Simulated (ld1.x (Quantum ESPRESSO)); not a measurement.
# francium (Fr) PAW: all-electron and pseudo phase curves

Fr (Z = 87), PAW, made with ld1.x (Quantum ESPRESSO) 7.5 (PBE, scalar-relativistic). Core [Xe] 4f14 5d10, reference 6s2 6p6 7s1 7p0. Waves: 6s (bound): rcut 2.25, rcutus 2.45 bohr; 7s (bound): rcut 2.25, rcutus 2.45 bohr; 6p (bound): rcut 3.20, rcutus 4.25 bohr; 7p (bound, empty): rcut 3.20, rcutus 4.25 bohr; 6d channel at 0.45 Ry: rcut 3.05, rcutus 3.75 bohr; 6d channel at 0.9 Ry: rcut 3.05, rcutus 3.75 bohr. Local part: all-electron potential smoothed inside 2.95 bohr (lloc = -1). Core correction: a·sin(br)/r model core, default radius (ld1.x builds one for every PAW set, though the input has nlcc=.false.). Augmentation charge: BESSEL, radius 1.60 bohr.

The phase is arctan(r·u′/u) with u = r·R(r), unwrapped; energies in Ry, scanned from -4 to 5 Ry. A pole is an energy at which the radial function vanishes at the test radius. The pseudo phase is shifted by a multiple of π to meet the all-electron one at the reference energy, and phase errors are pseudo minus all-electron; the curves can meet again beyond the range given. Levels narrower than the energy grid can be missing from the lists of poles. n/a: not evaluated, since a narrow level or a reset projector energy made the automatic matching unsafe.

Question: For each channel, where are the poles, and over which energies does the pseudopotential scatter like the atom?

Answer:

```json
{"channel": "s", "radius (bohr)": "4.61", "reference energy (Ry)": "-0.16", "poles, all-electron": "0.63, 3.71", "poles, pseudo": "0.63, 2.89", "unbroken range about the reference energy with phases within 0.05 rad": "n/a", "phase error 1 Ry above the reference energy (rad)": "n/a"}
{"channel": "p", "radius (bohr)": "4.61", "reference energy (Ry)": "-0.04", "poles, all-electron": "-0.86, 1.39, 4.74", "poles, pseudo": "-0.84, -0.76, 0.99", "unbroken range about the reference energy with phases within 0.05 rad": "-0.6 to 0.2", "phase error 1 Ry above the reference energy (rad)": "-0.108"}
{"channel": "d", "radius (bohr)": "4.61", "reference energy (Ry)": "0.45", "poles, all-electron": "0.41, 2.70", "poles, pseudo": "0.41, 2.74", "unbroken range about the reference energy with phases within 0.05 rad": "below 3.8", "phase error 1 Ry above the reference energy (rad)": "+0.004"}
```

The ghost test of this file was not conclusive. Its overlap operator is not positive definite in a basis up to 400 Ry (lowest eigenvalue p -0.58), so the file is unfit for use: the generalised eigenproblem breaks down once the basis is large enough, and its test numbers describe a broken file.

Phases in the d channel:

```json
{"E (Ry)": "-4.00", "all-electron": "1.462", "pseudo": "1.462"}
{"E (Ry)": "-3.76", "all-electron": "1.458", "pseudo": "1.458"}
{"E (Ry)": "-3.52", "all-electron": "1.455", "pseudo": "1.455"}
{"E (Ry)": "-3.28", "all-electron": "1.450", "pseudo": "1.450"}
{"E (Ry)": "-3.04", "all-electron": "1.446", "pseudo": "1.446"}
{"E (Ry)": "-2.80", "all-electron": "1.440", "pseudo": "1.440"}
{"E (Ry)": "-2.56", "all-electron": "1.434", "pseudo": "1.434"}
{"E (Ry)": "-2.32", "all-electron": "1.427", "pseudo": "1.427"}
{"E (Ry)": "-2.08", "all-electron": "1.419", "pseudo": "1.419"}
{"E (Ry)": "-1.84", "all-electron": "1.409", "pseudo": "1.409"}
{"E (Ry)": "-1.60", "all-electron": "1.397", "pseudo": "1.397"}
{"E (Ry)": "-1.36", "all-electron": "1.381", "pseudo": "1.381"}
{"E (Ry)": "-1.12", "all-electron": "1.360", "pseudo": "1.360"}
{"E (Ry)": "-0.88", "all-electron": "1.331", "pseudo": "1.331"}
{"E (Ry)": "-0.64", "all-electron": "1.283", "pseudo": "1.283"}
{"E (Ry)": "-0.40", "all-electron": "1.189", "pseudo": "1.189"}
{"E (Ry)": "-0.16", "all-electron": "0.884", "pseudo": "0.885"}
{"E (Ry)": "0.08", "all-electron": "-0.870", "pseudo": "-0.870"}
{"E (Ry)": "0.32", "all-electron": "-1.496", "pseudo": "-1.496"}
{"E (Ry)": "0.56", "all-electron": "-1.656", "pseudo": "-1.656"}
{"E (Ry)": "0.80", "all-electron": "-1.775", "pseudo": "-1.775"}
{"E (Ry)": "1.04", "all-electron": "-1.959", "pseudo": "-1.959"}
{"E (Ry)": "1.28", "all-electron": "-2.559", "pseudo": "-2.558"}
{"E (Ry)": "1.52", "all-electron": "-4.006", "pseudo": "-4.003"}
{"E (Ry)": "1.76", "all-electron": "-4.429", "pseudo": "-4.427"}
{"E (Ry)": "2.00", "all-electron": "-4.565", "pseudo": "-4.563"}
{"E (Ry)": "2.24", "all-electron": "-4.634", "pseudo": "-4.632"}
{"E (Ry)": "2.48", "all-electron": "-4.680", "pseudo": "-4.676"}
{"E (Ry)": "2.72", "all-electron": "-4.715", "pseudo": "-4.710"}
{"E (Ry)": "2.96", "all-electron": "-4.747", "pseudo": "-4.739"}
{"E (Ry)": "3.20", "all-electron": "-4.779", "pseudo": "-4.768"}
{"E (Ry)": "3.44", "all-electron": "-4.817", "pseudo": "-4.799"}
{"E (Ry)": "3.68", "all-electron": "-4.871", "pseudo": "-4.837"}
{"E (Ry)": "3.92", "all-electron": "-4.969", "pseudo": "-4.891"}
{"E (Ry)": "4.16", "all-electron": "-5.240", "pseudo": "-4.987"}
{"E (Ry)": "4.40", "all-electron": "-6.556", "pseudo": "-5.217"}
{"E (Ry)": "4.64", "all-electron": "-7.454", "pseudo": "-6.133"}
{"E (Ry)": "4.88", "all-electron": "-7.645", "pseudo": "-7.274"}
```

Run time: the calculation behind this needed 1 s of wall time on one thread (processor not recorded).
